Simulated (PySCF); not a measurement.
Unknowns

Level of theory: shieldings: GIAO PBE0/pcSseg-1, coordinates at the GFN2-xTB level, J couplings at B3LYP/pcJ-1 (spin–dipole term left out of most H,H and C,H couplings), in PySCF (averaged over atoms made equivalent by symmetry, fast rotation or ring inversion, no relativistic terms, isolated molecule, single conformer).

Scale: TMS for $^{1}$H and $^{13}$C (reference shieldings calculated alike). Multiplet labels drop J under 1 Hz and among equivalent protons, and merge close values. Unscaled 3J(H,H) run several per cent high. Splittings of carbon signals by F and P are missing where no couplings were computed. Where no couplings were computed, multiplicities follow the n + 1 count of equivalent neighbours, and m marks all less simple cases (inequivalent or close neighbours, rings, F or P nearby). Shifts are as computed. Against solution values, carbons near 30 ppm lie about +3 ppm off and those near 130 ppm about +5 ppm. Of 1211 compounds with measured shifts, 218 miss one by over three times the rms of a fit or turn the order of signals round; such compounds aren't used in these exercises. OH and NH positions are gas-phase values without hydrogen bonding to other molecules.

(1) C6H4O. $^{1}$H NMR (400 MHz, computed): δ 7.81 (d, J = 1.6 Hz, 1H), 7.45 (dd, J = 2.4, 1.6 Hz, 1H), 6.83 (d, J = 2.4 Hz, 1H), 2.79 (s, 1H). $^{13}$C{$^{1}$H} NMR (computed): δ 154.0 (CH), 147.4 (CH), 122.2 (CH), 114.0 (C), 89.8 (CH), 79.8 (C). What is it?

(2) C3H10OSi4. $^{1}$H NMR (400 MHz, computed): δ 6.32 (m, 1H), 4.09 (m, 1H), 4.04 (m, 1H), 3.92 (m, 1H), 3.75 (m, 1H), 2.42 (s, 1H), 0.44 (s, 3H), 0.35 (br s, 1H). $^{13}$C{$^{1}$H} NMR (computed): δ 110.7, 87.9, -1.1. Give a structure.

(3) C4F6O3. $^{13}$C{$^{1}$H} NMR (computed): δ 156.9 (C), 123.0 (C). Identify the compound.

Results:

(1) `InChI=1S/C6H4O/c1-2-6-3-4-7-5-6/h1,3-5H`. The formula gives 5 degrees of unsaturation (1 ring in the answer). 6 carbon signals for 6 carbons: no two carbons are equivalent. Carbon types of the structure: 2 × C, 4 × CH, which accounts for all hydrogens. δC 154.0, 147.4: aromatic CH next to the ring oxygen. δC 122.2: aromatic CH. δC 89.8: terminal alkyne carbon; sp carbons lie upfield of alkene carbons because the cylindrical π system leaves one tensor component strongly shielded. δC 79.8: alkyne carbon; the triple bond shields along its axis, which puts it between sp3 and sp2 carbons.

The shifts were computed for this structure.

(2) `C#C[Si@@]1(C)[SiH2][SiH2][Si@H]1O`. The formula gives 3 degrees of unsaturation (1 ring in the answer). 3 carbon signals for 3 carbons: no two carbons are equivalent. Carbon types of the structure: 1 × C, 1 × CH, 1 × CH3, leaving 6 H on heteroatoms. δC 110.7: terminal alkyne carbon. δC 87.9: alkyne carbon; sp carbons lie upfield of alkene carbons because the cylindrical π system leaves one tensor component strongly shielded. δC -1.1: methyl carbon bonded to Si; an electropositive neighbour leaves it electron-rich and shielded. δH 0.44: hydrogen on a methyl carbon bonded to Si; an electropositive neighbour shields it, as in TMS itself.

The shifts were computed for this structure.

(3) `O=C(OC(=O)C(F)(F)F)C(F)(F)F`. The formula gives 2 degrees of unsaturation (no ring in the answer). 2 carbon signals for 4 carbons: some carbons are equivalent by symmetry or fast rotation. Carbon types of the structure: 4 × C. δC 156.9: anhydride carbonyl carbon; lone-pair donation from the attached heteroatom keeps it upfield of a ketone carbonyl. δC 123.0: CF3 carbon; 3 electronegative neighbours deshield it.

The shifts were computed for this structure.

Wall-clock times: B3LYP/pcJ-1 indirect spin-spin coupling (11 atoms), 25 s; PBE0/pcSseg-1 NMR shielding (3 runs, 11 to 18 atoms), 14 to 55 s each. They ran on one thread of Arm Neoverse V2 or Intel Xeon Platinum 8488C (where recorded). Each time covers all that its run computed. Some hosts were shared, so the times are rough.
